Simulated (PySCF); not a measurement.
This script is equivalent to a calculation on Bh¹⁰⁵⁺ (bohrium, charge +105).

```python
from pyscf import gto, scf, dft, mp, cc
mol = gto.M(atom="Bh 0 0 0", charge=105, spin=0, symmetry="D2h",
            basis=gto.etbs([(0, 17, 450, 2), (1, 7, 680, 2.2), (2, 4, 2000, 2.2), (3, 4, 3100, 2.2), (4, 3, 4600, 2.2), (5, 2, 6900, 2.2)]))
mf = scf.UHF(mol)
mf.irrep_nelec = {'Ag': (1, 1)}
mf.kernel()
```

What total energy does it give?

-11382.23274 hartree (calculated).

Which occupied shell lies highest, and where?

1s, at -153956.3 eV.

A non-relativistic calculation at this Z misses sizeable relativistic shifts.
